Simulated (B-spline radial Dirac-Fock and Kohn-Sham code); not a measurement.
**Core and valence levels of Po²⁺**

System: Po²⁺ in the configuration [Xe] 4f14 5d10 6s2 6p2; nuclear rms radius 5.5628 fm (A = 209).

Calculated with a B-spline atomic structure program, using relaxed Dirac-Fock hole states (ΔSCF) with Breit and QED corrections and a finite nucleus. No correlation. Energies are counted from the vacuum level.

All terms are in eV, carry their sign (relaxation lowers the binding energy) and add up to the binding energy; ⟨r⟩ is the mean radius of the orbital in the initial state.

```csv
subshell,−ε (Koopmans),relaxation,Breit,self-energy,vacuum polarisation,binding energy,⟨r⟩ (bohr)
K (1s),93755.5,-96.74,-350.60,-238.37,52.55,93122.3,0.016
L1 (2s),17090.2,-57.90,-41.43,-36.74,7.70,16961.8,0.065
L2 (2p1/2),16398.4,-63.11,-68.58,-1.74,0.61,16265.5,0.053
L3 (2p3/2),13938.4,-58.56,-39.01,-3.13,-0.25,13837.4,0.062
M1 (3s),4235.8,-32.35,-7.80,-8.57,1.76,4188.9,0.168
M2 (3p1/2),3924.6,-33.71,-13.34,-0.59,0.15,3877.1,0.159
M3 (3p3/2),3365.1,-31.21,-7.00,-0.79,-0.08,3326.1,0.175
M4 (3d3/2),2862.6,-34.54,-5.81,0.60,-0.08,2822.8,0.152
M5 (3d5/2),2745.5,-33.68,-3.74,0.29,-0.08,2708.3,0.157
N1 (4s),1039.9,-13.93,-1.63,-2.17,0.45,1022.6,0.370
N2 (4p1/2),903.0,-13.97,-2.89,-0.10,0.03,886.1,0.371
N3 (4p3/2),762.4,-12.57,-1.27,-0.15,-0.03,748.4,0.404
N4 (4d3/2),540.1,-12.58,-0.81,0.17,-0.03,526.8,0.407
N5 (4d5/2),513.5,-12.15,-0.35,0.10,-0.02,501.1,0.418
N6 (4f5/2),222.7,-12.34,0.16,0.14,-0.02,210.6,0.425
N7 (4f7/2),216.5,-12.11,0.35,0.12,-0.02,204.9,0.431
O1 (5s),215.5,-4.22,-0.27,-0.45,0.09,210.7,0.818
O2 (5p1/2),165.1,-3.95,-0.47,0.01,0.00,160.7,0.869
O3 (5p3/2),137.2,-3.34,-0.15,0.00,-0.01,133.7,0.951
O4 (5d3/2),63.13,-2.56,-0.02,0.05,-0.01,60.58,1.140
O5 (5d5/2),59.46,-2.38,0.04,0.03,-0.01,57.14,1.178
P1 (6s),38.24,-0.51,-0.03,-0.07,0.01,37.64,2.014
"P2,3 (6p)",25.37,-0.28,-0.03,0.01,0.00,25.07,2.570
```

For the deepest level, K (1s), the Breit terms make up -0.376 % of the binding energy, QED -0.200 % and orbital relaxation -0.104 %.

Spin-orbit splittings: 2p 2428.1 eV, 3p 551.0 eV, 3d 114.5 eV, 4p 137.7 eV, 4d 25.68 eV, 4f 5.76 eV, 5p 26.98 eV, 5d 3.44 eV.

Going to the tabulated ground configuration of the next ion removes an electron from P2,3 (6p), computed at 25.07 eV. NIST lists 27.3 ± 0.7 eV as the ionisation energy of this species (semi-empirical), +2.23 eV from the computed value. Where a p, d or f shell is open in either ion the computed value averages over both j values and all terms, while the table refers to the lowest levels; that difference holds spin-orbit splitting (largest in heavy or highly charged ions), term energies where several electrons share open shells, and correlation, and it can reach 10 % or more.
